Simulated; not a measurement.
Reaction (ligand exchange at the Al–Cl bond): `[CH3][AlH][Cl]` + `C[SiH2]O` → `[CH3][AlH][O][SiH2]C` + HCl

Isolated molecules relaxed with PBE0-D4/def2-TZVP; ΔE leaves out vibrations. CCSD(T)/CBS is the MP2 limit (def2-TZVPP, def2-QZVPP) plus CCSD(T) − MP2 in def2-TZVPP, frozen cores. This one scheme is used for every species. Functionals use def2-TZVPP. B3LYP here is the variant with VWN-RPA as its local correlation; programs differ in this. One conformer a species, not always the lowest.

| level | ΔE (kJ/mol) |
| --- | --- |
| PBE0-D4 | 11.3 |
| B3LYP-D4 | 1.9 |
| ωB97X-V | 7.3 |
| ωB97M-V | 7.6 |
| B2PLYP | 5.1 |
| PBE | 14.8 |
| B3LYP | 7.1 |
| MP2/CBS(def2) | 7.9 |

**Question.** What does CCSD(T)/CBS give? (Estimate.)

**Answer.** Computed: +5.6 kJ/mol. The listed levels differ from it by 5.7, -3.7, 1.7, 2.0, -0.5, 9.2, 1.5, 2.3 kJ/mol.

Largest T1 diagnostic among the species: 0.011.

The D4 term adds −5.3 kJ/mol with B3LYP and −3.4 kJ/mol with PBE0; it sums over pairs of atoms, weighted by their polarisabilities, and B3LYP, whose exchange is more repulsive, gets the larger term. In def2-TZVPP, CCSD(T) changes the Hartree–Fock value by −5.4 kJ/mol (the triples alone add +0.3 kJ/mol) and MP2 changes it by −3.2 kJ/mol.

CCSD(T)/CBS has its own doubt, a few kJ/mol and more with outer-core shells, so smaller differences from it don't rank the levels.

Wall-clock times of runs on species here (2 to 14 atoms): PBE0-D4/def2-TZVPP single point (4 runs), 0.2 to 2.6 s each on 2 to 4 threads; PBE0-D4/def2-TZVP vibrational analysis (3 runs), 1.5 s to 2.1 min each on 2 threads. The processor was AMD EPYC 9R45 (where recorded). Some hosts were shared with other jobs. The program was a development build.
